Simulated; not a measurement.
`C[Si]([SiH3])(Cl)Cl` → `C[Si]Cl` + `[SiH3]Cl` at 298.15 K and 1 bar (silylene formation by 1,1-elimination).

Gas-phase electronic energies from the program, PBE0-D4/def2-TZVP geometries. CBS: MP2 limit from def2 TZ/QZ plus the TZ coupled-cluster correction, frozen cores. This one scheme is used for every species.

| species | CCSD(T)/CBS energy (Eh) | H − E (kJ/mol) | S (J/(mol·K)) |
| --- | --- | --- | --- |
| `C[Si]([SiH3])(Cl)Cl` | -1539.49431 | 198.3 | 391.4 |
| `C[Si]Cl` | -788.72093 | 111.6 | 297.8 |
| `[SiH3]Cl` | -750.69636 | 80.1 | 250.8 |

H − E and S are ideal-gas, rigid-rotor, harmonic terms from PBE0-D4/def2-TZVP. 1 Eh = 2625.50 kJ/mol, R = 8.31446 J/(mol·K).

Question: By hand: ΔE, ΔH, ΔS and ΔG.

Answer: ΔE = (-788.72093) + (-750.69636) − (-1539.49431) = 0.07702 Eh = 202.2 kJ/mol. Δ(H − E) = 111.6 + 80.1 − 198.3 = -6.6, so ΔH = 195.6 kJ/mol. ΔS = 297.8 + 250.8 − 391.4 = 157.2 J/(mol·K). ΔG = 195.6 − 298.15 × (157.2)/1000 = 148.7 kJ/mol.

Question: By hand: the equilibrium constant, and the temperature at which ΔG would vanish if ΔH and ΔS stayed fixed.

Answer: log₁₀ K = −ΔG/(RT ln 10) = -26.1. ΔG = 0 at ΔH/ΔS = 1244 K.

The number of gas molecules changes by +1, which sets the sign of ΔS. A doubt of 5 kJ/mol in ΔE shifts log₁₀ K by 0.9 here. These are equilibria of isolated gas molecules and say nothing of rates. Largest T1 diagnostic: 0.012 (customary marks: 0.02 for closed shells, 0.045 for open ones).

Wall-clock times of runs on species here (5 to 11 atoms): PBE0-D4/def2-TZVP relaxation (3 runs), 5.5 to 33 s each; PBE0-D4/def2-TZVP vibrational analysis (3 runs), 13 s to 3.2 min each. They ran on 2 to 4 threads (processor not recorded). The program was a development build.
